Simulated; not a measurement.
Someone proposes this structure and relaxes it. Diphosphane (intended: SMILES PP), flat 2D drawing taken as the geometry; pre-relaxed with frozen-core MP2/def2-TZVP. The geometry shown is the pre-relaxed one.

```xyz
6

P     -1.0674     0.0000     0.0000
P      1.0674     0.0001     0.0000
H     -1.7360     1.2042     0.0000
H     -1.7359    -1.2044     0.0000
H      1.7360    -1.2042     0.0000
H      1.7359     1.2044     0.0000
```
Charge 0, spin multiplicity 1.

The numbers are results of frozen-core CCSD(T)/def2-TZVP, restricted as run, not measurements.

After 3 energy evaluations the energy has fallen by 0.05 kcal/mol and the intended bonds are there. The end point (D2h): saddle of order 3, 1180i, 1013i, 819i cm⁻¹. The lowest imaginary mode moves mainly H4, H3, H6, H5. The symmetry of the start probably held the run here.
Followed downhill from there, the structure relaxes by a further 75.9 kcal/mol and now the bonds are those of the previous point (now against before: P–P 2.27 against 2.15 Å; sorted bond angles differing by up to 29°; H–P–P–H torsions 0/94° against 0/180°). The end point (C2v): first-order saddle, 283i cm⁻¹. The lowest imaginary mode moves mainly H4, H3, H6, H5.
Displaced along the imaginary mode, the structure relaxes by a further 4.18 kcal/mol and now the bonds are those of the previous point (now against before: P–P 2.23 against 2.27 Å; H–P–P–H torsions 17/78/173° against 0/94°). The end point (C2): minimum.

Final geometry:
Bond lengths (Å): P1–P2 2.229, P1–H3 1.417, P1–H4 1.417, P2–H5 1.417, P2–H6 1.417; angles (°): P2–P1–H3 99.8, P2–P1–H4 94.8, H3–P1–H4 94.1, P1–P2–H5 99.8, P1–P2–H6 94.8, H5–P2–H6 94.1.

At the first point: The log notes that the restricted HF determinant, a minimum among restricted ones, is lowered by spin polarisation, as is common in HF with low-lying triplets, stretched bonds or diradicals. Bonds are judged by distance (1.2 times the sum of covalent radii, 1.32 for bridging hydrogen, 1.5 where pieces are held stiffly; atoms across a flat four-ring of two O, N, S or halogen bridges, and doubly bridged s-block atoms, are not joined).
